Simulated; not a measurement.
All-electron atom: Am V in [Rn] 5f4 6d1 (not the ground configuration).

Method: scalar-relativistic Kohn-Sham, PBEsol, spin-polarised, spherical densities, finite nucleus; open shells are filled with parallel spins first (spin-orbit coupling, left out, can overturn this in heavy ions); Fermi nuclear charge, rms radius 5.9048 fm; computed with a radial shooting solver on a logarithmic mesh with Libxc functionals.

Energy parts (eV):
part                       energy
total                  -826019.58
kinetic                 983445.58
electron-nucleus      -2097732.98
Hartree                 301634.49
exchange-correlation    -13366.67

Orbitals (lengths in bohr, moments of r in powers of bohr; r(90%) holds 90 % of the orbital's charge):
orbital  occ.  eigenvalue (eV)  r(90%)   <1/r>      <r^2>      <r>
1s down     1        -125410.4  0.0242   129.9  0.0002391  0.01302
1s up       1        -125410.4  0.0242   129.9  0.0002391  0.01302
2s up       1        -23784.26  0.0854   30.66   0.003555  0.05461
2s down     1        -23784.22  0.0854   30.66   0.003555  0.05461
2p up       3        -19557.83  0.0840   25.17   0.003232  0.05132
2p down     3        -19557.78  0.0840   25.17   0.003232  0.05132
3s up       1        -6106.002   0.207   11.27    0.02277   0.1410
3s down     1        -6105.481   0.207   11.27    0.02277   0.1410
3p up       3        -4941.271   0.218   9.736    0.02472   0.1459
3p down     3        -4940.726   0.218   9.736    0.02472   0.1459
3d up       5        -3976.153   0.206   8.999    0.02064   0.1329
3d down     5        -3975.711   0.206   8.999    0.02063   0.1329
4s up       1        -1622.043   0.435   4.932     0.1044   0.3041
4s down     1        -1621.676   0.435   4.931     0.1044   0.3042
4p up       3        -1241.758   0.475   4.304     0.1228   0.3289
4p down     3        -1241.436   0.474   4.304     0.1228   0.3289
4d up       5        -875.1356   0.503   3.888     0.1334   0.3406
4d down     5        -874.7779   0.503   3.888     0.1333   0.3406
4f up       7        -492.9547   0.515   3.549     0.1300   0.3338
4f down     7        -492.4214   0.515   3.549     0.1299   0.3337
5s up       1        -404.5583   0.882   2.251     0.4375   0.6258
5s down     1        -402.8238   0.880   2.257     0.4360   0.6247
5p up       3        -284.7164    1.00   1.936     0.5572   0.7049
5p down     3        -282.5111   0.999   1.942     0.5549   0.7034
5d up       5        -162.5057    1.18   1.623     0.7568   0.8172
5d down     5        -159.8805    1.18   1.628     0.7538   0.8154
6s up       1         -96.9721    1.88  0.9949      1.979    1.333
6s down     1         -94.3069    1.89  0.9900      1.995    1.338
6p up       3         -65.8880    2.27  0.8105      2.858    1.600
6p down     3         -63.6056    2.29  0.8039      2.896    1.611
5f up       4         -50.2751    1.78   1.135      1.554    1.148
5f down     0         -47.4757    1.80   1.132      1.579    1.155
6d up       1         -36.3306    3.11  0.5898      5.208    2.153
6d down     0         -34.6149    3.17  0.5801      5.366    2.185

The highest occupied level is 6d up at -36.331 eV. The configuration is held as typed, so some empty levels lie below it. Spin moment in Bohr magnetons: 5.

Cost: the calculation behind this took 0.44 s (wall time) on one thread (processor not recorded).
